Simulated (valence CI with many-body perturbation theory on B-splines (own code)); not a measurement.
The numbers below are computed, except where a source is named.
**Es65+: magnetic and hyperfine properties of the levels**

Level of theory: valence CI with perturbative core correlation (CI+MBPT): six valence electrons over a frozen Dirac-Fock core [Ar] 3d10, a basis of 9 s, 9 p, 8 d, 6 f, 3 g, 1 h functions for each j, with the one-electron correlation potential Σ1 (screened to all orders), the two-electron term Σ2, the three-electron term Σ3, Breit, model QED; selected single and double excitations, second order for the rest, scaled by the run's own slope (own B-spline code, finite nucleus).

No measured spectrum was set against this ion. As an estimate, large intervals hold to a few tenths of a per cent, small ones and those within an open d or f shell to about a per cent. Among the levels kept, up to 680 cm⁻¹ of a level comes from second order outside the variational space, and about a tenth of that is noise between levels of different J, which matters for small intervals.

A/g_I is the dipole constant over the nuclear g factor μ/I (μ in nuclear magnetons, uniformly magnetised nucleus), B/Q the quadrupole constant per barn. Both hold the static response of the core; the bare values leave it out. Large factors of s and p1/2 electrons are usually good to 5 to 10 %; those of open d and f shells near neutrality can be off by tens of per cent, and small factors of p3/2, d and f electrons come from cancelling terms and can be off by a factor of two or in sign, in half-filled shells by more. B is blank for J = 1/2, where it vanishes, and for nearly pure S terms. Energies count from the lowest level. Levels with J = 0 are left out.

Levels are named by their leading jj configuration (3d3/2^4 stands for four electrons in 3d with j = 3/2), which in mixed levels can hold well under half, so a name can repeat and another be missing. Letters in brackets count levels of one name in rising energy.

| Level | E (eV) | g | A/g_I (MHz) | A/g_I bare | B/Q (MHz/b) | B/Q bare |
| --- | --- | --- | --- | --- | --- | --- |
| (4s^2 4p1/2^2 4p3/2^2) J=2 | 0.00 | 1.328 | 181000 | 174000 | 19100 | 18700 |
| (4s^2 4p1/2^2 4p3/2 4d3/2) J=2 | 246.59 | 1.046 | 138000 | 135000 | -4810 | -4660 |
| (4s^2 4p1/2^2 4p3/2 4d3/2) J=1 | 252.57 | 1.089 | 133000 | 130000 | -186000 | -182000 |
| (4s^2 4p1/2^2 4p3/2 4d3/2) J=3 | 252.94 | 1.075 | 137000 | 134000 | 453000 | 443000 |
| (4s^2 4p1/2^2 4p3/2 4d5/2) J=4 | 339.87 | 1.246 | 88600 | 86500 | 452000 | 442000 |
| (4s^2 4p1/2^2 4p3/2 4d5/2) J=2 | 346.87 | 1.223 | 52000 | 51900 | -263000 | -256000 |
| (4s^2 4p1/2^2 4p3/2 4d5/2) J=3 | 361.85 | 1.213 | 77900 | 76400 | -32700 | -31500 |
| (4s^2 4p1/2^2 4p3/2 4d5/2) J=1 | 368.01 | 1.063 | -76900 | -70500 | 57200 | 56000 |
| (4s^2 4p1/2 4p3/2^3) J=1 | 457.35 | 1.492 | -556000 | -545000 | -201000 | -197000 |
| (4s^2 4p1/2 4p3/2^3) J=2 | 463.56 | 1.151 | 920000 | 896000 | -422000 | -412000 |
| (4s^2 4p1/2^2 4d3/2^2) J=2 | 498.13 | 0.770 | 95200 | 95800 | 1510 | 1470 |
| (4s^2 4p1/2^2 4d3/2 4d5/2) J=3 | 596.06 | 1.070 | 53300 | 53900 | 10300 | 9970 |
| (4s^2 4p1/2^2 4d3/2 4d5/2) J=4 | 599.46 | 1.038 | 61700 | 61900 | 178000 | 175000 |
| (4s^2 4p1/2^2 4d3/2 4d5/2) J=2 | 602.39 | 1.141 | 41600 | 42200 | -46600 | -46200 |
| (4s^2 4p1/2^2 4d3/2 4d5/2) J=1 | 606.58 | 1.502 | -6840 | -6270 | 23500 | 23200 |
| (4s^2 4p1/2^2 4p3/2 4f5/2) J=3 | 623.02 | 0.981 | 61300 | 60800 | -85500 | -84500 |
| (4s^2 4p1/2^2 4p3/2 4f5/2) J=2 | 628.14 | 0.920 | 31300 | 32600 | -258000 | -253000 |
| (4s^2 4p1/2^2 4p3/2 4f5/2) J=1 | 630.69 | 0.480 | -106000 | -97200 | 41600 | 40100 |
| (4s 4p1/2^2 4p3/2^3) J=2 | 634.70 | 1.482 | 2130000 | 2080000 | -392000 | -383000 |
| (4s^2 4p1/2^2 4p3/2 4f5/2) J=4 | 635.64 | 1.081 | 75000 | 74300 | 276000 | 268000 |
| (4s 4p1/2^2 4p3/2^3) J=1 | 653.61 | 1.174 | -1670000 | -1630000 | -168000 | -164000 |
| (4s^2 4p1/2^2 4p3/2 4f7/2) J=5 | 655.52 | 1.195 | 61700 | 60600 | 393000 | 380000 |
| (4s^2 4p1/2^2 4p3/2 4f7/2) J=3 | 655.76 | 1.148 | 12200 | 13600 | -316000 | -310000 |
| (4s^2 4p1/2^2 4p3/2 4f7/2) J=4 | 657.10 | 1.147 | 47100 | 46700 | -66100 | -66700 |
| (4s^2 4p1/2^2 4p3/2 4f7/2) J=2 | 667.10 | 1.052 | -66500 | -61300 | 105000 | 100000 |
| (4s^2 4p1/2 4p3/2^2 4d3/2) J=2 [a] | 696.92 | 1.029 | 471000 | 460000 | -198000 | -193000 |
| (4s^2 4p1/2 4p3/2^2 4d3/2) J=1 [a] | 697.21 | 1.015 | 373000 | 364000 | -48200 | -47500 |
| (4s^2 4p1/2 4p3/2^2 4d3/2) J=3 [a] | 702.86 | 1.064 | 442000 | 431000 | 14500 | 14600 |
| (4s^2 4p1/2^2 4d5/2^2) J=4 | 707.20 | 1.170 | 38300 | 38800 | 49900 | 49100 |
| (4s^2 4p1/2 4p3/2^2 4d3/2) J=4 | 708.03 | 1.043 | 518000 | 505000 | 72300 | 71700 |
| (4s^2 4p1/2^2 4d5/2^2) J=2 | 709.86 | 1.182 | 31400 | 32200 | -27700 | -27400 |
| (4s^2 4p1/2 4p3/2^2 4d3/2) J=2 [b] | 717.12 | 0.796 | 776000 | 759000 | 235000 | 230000 |
| (4s^2 4p1/2 4p3/2^2 4d3/2) J=3 [b] | 729.47 | 1.166 | -26100 | -25900 | 41300 | 40700 |
| (4s^2 4p1/2 4p3/2^2 4d3/2) J=2 [c] | 732.16 | 1.246 | 247000 | 240000 | -13400 | -13700 |
| (4s^2 4p1/2 4p3/2^2 4d3/2) J=1 [b] | 734.87 | 1.533 | 592000 | 572000 | 35400 | 34600 |

The run behind this took 13 min of wall time on one thread of Intel Xeon at 2.3 GHz. The host was shared, so the time is rough.
